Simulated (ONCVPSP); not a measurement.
## selenium: ONCV pseudisation with PW91, scalar-relativistic reference atom.

```json
{
 "Element": "selenium (Se)",
 "Generator": "ONCVPSP 4.0.1",
 "Type": "optimised norm-conserving Vanderbilt (ONCV)",
 "Functional": "PW91",
 "Relativity": "scalar-relativistic",
 "Frozen core": "[Ar] 3d10",
 "Valence charge": "6",
 "Reference configuration": "4s2 4p4",
 "Partial waves": "4s: rc 1.20 bohr, ncon 5, nbas 9, qcut 6.3 1/bohr, 2 projectors, debl 1.3 Ha; 4p: rc 1.45 bohr, ncon 4, nbas 7, qcut 4.7 1/bohr, 3 projectors, debl 1.6 Ha",
 "Local potential": "polynomial inside 1.00 bohr (lpopt 5, dvloc0 2 Ha)",
 "Core correction": "Teter function, fcfact 5.5, rcfact 1.35"
}
```

All-electron outer shells of the reference configuration (PW91, scalar-relativistic, ld1.x):

| shell | level (eV) | outermost node (bohr) | outermost maximum (bohr) |
| --- | --- | --- | --- |
| 3p | -153.04 | 0.21 | 0.50 |
| 3d | -53.22 | – | 0.45 |
| 4s | -17.36 | 0.70 | 1.51 |
| 4p | -6.56 | 0.74 | 1.80 |

Question: Does this generation succeed?

Answer: No. ONCVPSP 4.0.1 stopped with "optimize: ERROR ps0norm > uunorm, code will stop": the continuity conditions at rc already need more norm inside rc than the all-electron wave has, so norm conservation cannot be met. It happened in the s channel.

Timing: the ONCVPSP run behind this lasted 0.39 s of wall time on one thread (processor not recorded).
